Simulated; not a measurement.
Species: Ra XXX. Configuration: [Kr] 4d10 4f13 (the NIST ground configuration). Calculated with a radial shooting solver on a logarithmic mesh with Libxc functionals: scalar-relativistic Kohn-Sham, LB94 model potential, spin-polarised, spherical densities, finite nucleus; open shells are filled with parallel spins first (spin-orbit coupling, left out, can overturn this in heavy ions); Fermi nuclear charge, rms radius 5.7211 fm.

Normalised radial functions P(r) = r R(r), r in bohr:

r	4p up	4f up
0.001046	0.0099	0.0000
0.00134	0.0148	0.0000
0.001703	0.0217	0.0000
0.002183	0.0323	0.0000
0.002775	0.0474	0.0000
0.003556	0.0700	0.0000
0.004521	0.1015	0.0000
0.005793	0.1476	0.0000
0.007364	0.2093	0.0001
0.009437	0.2946	0.0002
0.012	0.4001	0.0006
0.01537	0.5296	0.0014
0.01954	0.6618	0.0033
0.02504	0.7758	0.0078
0.03184	0.8154	0.0175
0.0408	0.7152	0.0387
0.05186	0.4218	0.0804
0.06646	-0.0907	0.1626
0.08449	-0.6787	0.3025
0.1083	-1.1133	0.5331
0.1376	-1.0476	0.8465
0.1764	-0.3143	1.2273
0.2242	0.7948	1.5572
0.2873	1.7294	1.7273
0.3653	1.9271	1.6376
0.4681	1.4277	1.2903
0.595	0.7310	0.8238
0.7625	0.2349	0.3857
0.9694	0.0464	0.1269
1.242	0.0044	0.0242

4p up: eigenvalue -1701.2 eV, 2 radial nodes at r = 0.0639, 0.190 bohr, <r> = 0.363 bohr, 90 % of the charge inside 0.523 bohr. 4f up: eigenvalue -1082.1 eV, 0 radial nodes, <r> = 0.366 bohr, 90 % of the charge inside 0.562 bohr.

Cost: the run behind this took 0.36 s on one thread (processor not recorded).
